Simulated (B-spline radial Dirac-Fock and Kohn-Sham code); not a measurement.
# Compton profile of Rf³⁴⁺

System: rutherfordium as Rf³⁴⁺, [Xe] 4f14 5d2 (predicted ground configuration).

These are calculated numbers from a B-spline atomic structure program; the model is the impulse approximation on relativistic Hartree-Fock (Dirac-Fock) wave functions, averaged over the configuration. pz is in atomic units of momentum; subshell profiles are per electron, for a selection of subshells; open shells are spread over both j values by their weights.

| pz | J total | J 3d3/2 | J 4f5/2 | J 4f7/2 | J 5d5/2 |
| --- | --- | --- | --- | --- | --- |
| 0 | 3.382 | 0.0207 | 0.0368 | 0.0374 | 0.0931 |
| 0.4 | 3.372 | 0.0207 | 0.0368 | 0.0374 | 0.0931 |
| 0.5 | 3.367 | 0.0207 | 0.0368 | 0.0374 | 0.0931 |
| 0.6 | 3.360 | 0.0207 | 0.0368 | 0.0374 | 0.0931 |
| 0.8 | 3.342 | 0.0207 | 0.0368 | 0.0374 | 0.0931 |
| 1 | 3.318 | 0.0207 | 0.0368 | 0.0374 | 0.0931 |
| 1.2 | 3.289 | 0.0207 | 0.0368 | 0.0374 | 0.0930 |
| 1.4 | 3.254 | 0.0207 | 0.0368 | 0.0374 | 0.0929 |
| 1.6 | 3.213 | 0.0207 | 0.0368 | 0.0374 | 0.0926 |
| 1.8 | 3.167 | 0.0207 | 0.0368 | 0.0374 | 0.0922 |
| 2 | 3.115 | 0.0207 | 0.0368 | 0.0374 | 0.0916 |
| 2.5 | 2.965 | 0.0207 | 0.0368 | 0.0374 | 0.0884 |
| 3 | 2.794 | 0.0207 | 0.0368 | 0.0374 | 0.0825 |
| 4 | 2.447 | 0.0207 | 0.0367 | 0.0373 | 0.0621 |
| 5 | 2.156 | 0.0207 | 0.0365 | 0.0370 | 0.0375 |
| 7 | 1.746 | 0.0206 | 0.0345 | 0.0348 | 0.0103 |
| 10 | 1.212 | 0.0200 | 0.0268 | 0.0268 | 0.00729 |
| 15 | 0.6364 | 0.0171 | 0.0119 | 0.0116 | 0.00195 |
| 20 | 0.3742 | 0.0125 | 0.00421 | 0.00397 | 0.000639 |
| 30 | 0.1554 | 0.00480 | 0.000478 | 0.000429 | 0.000457 |
| 40 | 0.07724 | 0.00155 | 6.41e-05 | 5.47e-05 | 0.000164 |
| 60 | 0.02626 | 0.000174 | 2.25e-06 | 1.72e-06 | 1.63e-05 |
| 100 | 0.006685 | 5.64e-06 | < 1e-6 | < 1e-6 | < 1e-6 |

J(0) = 3.382. The 5p3/2 subshell gives the largest part, 14 %.

Mean momentum ⟨p⟩ by subshell (a.u.): 1s1/2 145, 2s1/2 51.2, 2p1/2 65.6, 2p3/2 47.8, 3s1/2 24.6, 3p1/2 29.2, 3p3/2 24.0, 3d3/2 28.7, 3d5/2 27.4, 4s1/2 13.4, 4p1/2 15.1, 4p3/2 13.0, 4d3/2 14.7, 4d5/2 14.1, 4f5/2 15.8, 4f7/2 15.5, 5s1/2 7.71, 5p1/2 8.40, 5p3/2 7.56, 5d3/2 8.20, 5d5/2 7.99.
